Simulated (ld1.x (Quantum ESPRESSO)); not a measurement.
## Pseudopotential generation for nobelium (No): PAW, PBEsol, scalar-relativistic.

ld1.x (Quantum ESPRESSO) 7.5 input, shortened:

```
&input
   title='No', zed=102., rel=1, dft='PBESOL', iswitch=3,
   config='[Rn] 5f14 6d0 7s0 7p0'
 /
 &inputp
   pseudotype=3, lpaw=.true., tm=.true., lloc=-1, rcloc=1.15,
   nlcc=.true., new_core_ps=.true., rcore=0.85,
   which_augfun='BESSEL', rmatch_augfun=0.85
 /
8
6S  1  0   2.00   0.00  1.55  1.95  0.0
7S  2  0   0.00   0.00  1.55  1.95  0.0
6P  2  1   6.00   0.00  2.00  2.30  0.0
7P  3  1   0.00   0.00  2.00  2.30  0.0
6D  3  2   0.00   0.00  1.90  2.15  0.0
6D  3  2   0.00   1.55  1.90  2.15  0.0
5F  4  3  14.00   0.00  0.80  1.10  0.0
5F  4  3   0.00  -0.95  0.80  1.10  0.0
 &test
   configts(1)='5f14 6s2 6p6 6d0 7s0 7p0'
 /
```

All-electron outer shells of the reference configuration (PBEsol, scalar-relativistic, ld1.x):

```csv
shell,level (eV),outermost node (bohr),outermost maximum (bohr)
5p,-317.34,0.35,0.59
5d,-161.56,0.36,0.65
6s,-79.36,0.64,1.09
6p,-40.84,0.73,1.35
5f,-20.95,0.36,0.79
7s,-16.00,1.43,2.79
6d,-12.84,0.88,2.06
7p,-9.96,1.87,3.76
```

Does the generator finish with these settings?

Yes, a potential is produced and its reference levels are reproduced.

Does the potential have ghost states?

Ghost state, extra bound levels that the all-electron valence spectrum of the same l lacks: s at -161.0 eV (p not tested). A true bound ghost makes a file unfit for plane-wave use.

Is the overlap operator S = 1 + Σ q|β⟩⟨β| positive definite (Bessel basis up to 400 Ry)?

No: its lowest eigenvalue is -0.171, in the p channel, so the generalised eigenproblem breaks down once the basis is large enough.

Its largest configuration-test error is -12 meV (5f14 6s2 6p6 6d0 7s2 7p0). Test run stopped at test 3 of 7 (negative rho).

Its overlap operator is not positive definite in a basis up to 400 Ry (lowest eigenvalue p -0.17), so the file is unfit for use: the generalised eigenproblem breaks down once the basis is large enough, and its test numbers describe a broken file.

Timing: the run behind this took 1.9 s on one thread (processor not recorded).
